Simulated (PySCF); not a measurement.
**Relaxation of singlet PNI2**

These are results of PBE0/[P def2-SVP, N def2-SVP, I def2-SVP with ECP28], scalar-relativistic core potentials, density fitting, no spin–orbit coupling, PySCF, not measurements. A (50,194) grid was used.

A hand-made trigonal planar start, of C2v symmetry, held to at least that symmetry:

```xyz
4
charge 0 multiplicity 1, angstrom
P    -0.4802   -0.8318    0.0000
N    -1.2902   -2.2347    0.0000
I     1.9598   -0.8318    0.0000
I    -1.7002    1.2814    0.0000
```

Optimiser trace:
```json
{"step": "0", "E − E(last) (kJ/mol)": "49.30", "largest gradient (Eh/bohr)": "0.09830"}
{"step": "1", "E − E(last) (kJ/mol)": "14.96", "largest gradient (Eh/bohr)": "0.05819"}
{"step": "2", "E − E(last) (kJ/mol)": "4.23", "largest gradient (Eh/bohr)": "0.01525"}
{"step": "3", "E − E(last) (kJ/mol)": "1.01", "largest gradient (Eh/bohr)": "0.00535"}
{"step": "4", "E − E(last) (kJ/mol)": "0.05", "largest gradient (Eh/bohr)": "0.00180"}
{"step": "5", "E − E(last) (kJ/mol)": "0.01", "largest gradient (Eh/bohr)": "0.00076"}
{"step": "6", "E − E(last) (kJ/mol)": "0.00", "largest gradient (Eh/bohr)": "0.00001"}
```

It ends at C2v with P–I 2.449 Å (×2), P–N 1.503 Å; I–P–I 104.5°, I–P–N 127.8° (×2). The frequency run here used a shortcut that can spoil soft modes, so no verdict on minimum or saddle point is given. Other isomers or separated fragments may lie lower.

Final geometry:
```xyz
4
charge 0 multiplicity 1, angstrom
P    -0.6018   -1.0423    0.0000
N    -1.3531   -2.3437    0.0000
I     1.8247   -0.7115    0.0000
I    -1.5286    1.2245    0.0000
```

The relaxation took roughly 40 core-seconds on a shared host.
